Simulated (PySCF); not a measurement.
Isomers of C5H9F3Ge, from PBE0-D3(BJ)/def2-SVP geometry optimisation, gas phase (PySCF). One conformer each, no zero-point energy, no frequencies.

**Question.** Which is lowest in electronic energy at this level?
A. `[F:1][C:2]([F:3])([F:4])[C@@H:5]1[CH2:6][CH2:7][GeH2:8][CH2:9]1` with C2–C5–C6–C7 -178°, C5–C6–C7–Ge8 37°, C6–C7–Ge8–C9 -13°, C7–Ge8–C9–C5 -13°: A = 2581, B = 591.3, C = 537.3 MHz, dipole 2.01 D
B. `[CH2:1]=[C:2]([CH2:3][GeH3:4])[CH2:5][C:6]([F:7])([F:8])[F:9]` with C1–C2–C3–Ge4 99°, C1–C2–C5–C6 98°: A = 2184, B = 484.8, C = 442.9 MHz, dipole 1.65 D
C. `[CH3:1][C:2]1([C:3]([F:4])([F:5])[F:6])[CH2:7][GeH2:8][CH2:9]1` with C1–C2–C7–Ge8 137°, C2–C7–Ge8–C9 -11°, C7–Ge8–C9–C2 11°, C1–C2–C9–Ge8 -137°: A = 2078, B = 790.4, C = 728.6 MHz, dipole 2.03 D

**Answer.** A. That is `FC(F)([C@@H]1C[CH2][GeH2][CH2]1)F`, 16.4 kcal/mol below the next.

```json
{"SMILES": "FC(F)(F)[C@@H]1C[CH2][GeH2][CH2]1", "mapped SMILES": "[F:1][C:2]([F:3])([F:4])[C@@H:5]1[CH2:6][CH2:7][GeH2:8][CH2:9]1", "E (Eh)": "-2571.11472", "relative (kcal/mol)": "0.0", "relative (kJ/mol)": "0.0", "dipole (D)": "2.01"}
{"SMILES": "CC1(C(F)(F)F)[CH2][GeH2][CH2]1", "mapped SMILES": "[CH3:1][C:2]1([C:3]([F:4])([F:5])[F:6])[CH2:7][GeH2:8][CH2:9]1", "E (Eh)": "-2571.08857", "relative (kcal/mol)": "16.4", "relative (kJ/mol)": "68.7", "dipole (D)": "2.03"}
{"SMILES": "C=C([CH2][GeH3])CC(F)(F)F", "mapped SMILES": "[CH2:1]=[C:2]([CH2:3][GeH3:4])[CH2:5][C:6]([F:7])([F:8])[F:9]", "E (Eh)": "-2571.07631", "relative (kcal/mol)": "24.1", "relative (kJ/mol)": "100.9", "dipole (D)": "1.65"}
```

As drawn, the highest has a C=C bond outside aromatic rings, which the lowest lacks.

Run times: 3 timed runs behind this (PBE0-D3(BJ)/def2-SVP geometry optimisation; inputs of 18 atoms) took 2.9 to 4 min of wall time each, on one thread of Arm Neoverse V1. The hosts were shared, so the times are rough.
